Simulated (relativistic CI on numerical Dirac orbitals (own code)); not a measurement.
**Md VII: q coefficients and field-shift factors**

Calculated at this level of theory: Dirac-Coulomb-Breit CI, orbitals from a KLI potential per configuration, derivatives by finite differences, unscaled Slater integrals, QED left out (own radial code, finite nucleus).

Configurations in the expansion (outside the closed core [Xe] 4f14 5d10): 5f9.6s2.6p6, 5f11.6p6, 5f11.6s.6p5. The list is cut by size and lacks configurations that can hold low levels.

With x = (α/α₀)² − 1 an excitation energy changes as ω = ω₀ + qx; K = 2q/ω₀ is the relative enhancement. Terms are leading LS components, so labels can repeat. The field-shift factor is F = δν/δ⟨r²⟩ for the transition from the lowest level.

Lowest level 5f9.6s2.6p6 6H°_15/2.

```tsv
Level	ω₀ (cm⁻¹)	q (cm⁻¹)	K	F (GHz/fm²)
5f9.6s2.6p6 4F°_9/2	10823.6	-2272	-0.42	1.2
5f9.6s2.6p6 6F°_11/2	11170.2	1642	0.294	2.41
5f9.6s2.6p6 6H°_13/2	12480.1	13050	2.09	6.07
5f9.6s2.6p6 6H°_11/2	18384.1	14290	1.55	7.4
5f9.6s2.6p6 4D°_3/2	19422.7	-2854	-0.294	2.48
5f9.6s2.6p6 6H°_9/2	20461.2	14220	1.39	7.83
5f9.6s2.6p6 6F°_7/2	21457.4	11640	1.08	7.2
5f9.6s2.6p6 6H°_7/2	22843.1	11550	1.01	7.49
5f9.6s2.6p6 2K°_15/2	23252.6	4064	0.35	5.26
5f9.6s2.6p6 6H°_5/2	24285.4	9395	0.774	7.05
5f9.6s2.6p6 6F°_5/2	26163.9	15160	1.16	9.08
5f9.6s2.6p6 6F°_1/2	26731.6	12400	0.928	8.32
5f9.6s2.6p6 4K°_17/2	30350.4	7047	0.464	7.3
5f9.6s2.6p6 4M°_21/2	31572.4	8698	0.551	8
5f9.6s2.6p6 4L°_19/2	32431.0	7952	0.49	7.9
5f9.6s2.6p6 6F°_9/2	34403.5	21120	1.23	12.2
5f9.6s2.6p6 4G°_11/2	34440.5	18180	1.06	11.4
5f9.6s2.6p6 4P°_5/2	34456.7	6330	0.367	7.69
5f9.6s2.6p6 4I°_13/2	34891.1	10620	0.609	9.21
5f9.6s2.6p6 6F°_3/2	36427.0	15420	0.847	10.8
5f9.6s2.6p6 4D°_7/2	37238.5	12710	0.683	10.2
5f9.6s2.6p6 4I°_11/2	37885.8	9042	0.477	9.22
5f9.6s2.6p6 4F°_9/2	39916.4	9937	0.498	9.83
```

At this charge configurations can still be misplaced by up to about 7 % of their energy. Terms inside the open d or f shell come out 10 to 20 % too wide with unscaled integrals. Levels and lines within the n = 5 or 6 shells can be off by up to 10 % or somewhat more, and those that change n by about 2 %, since core polarisation is missing.
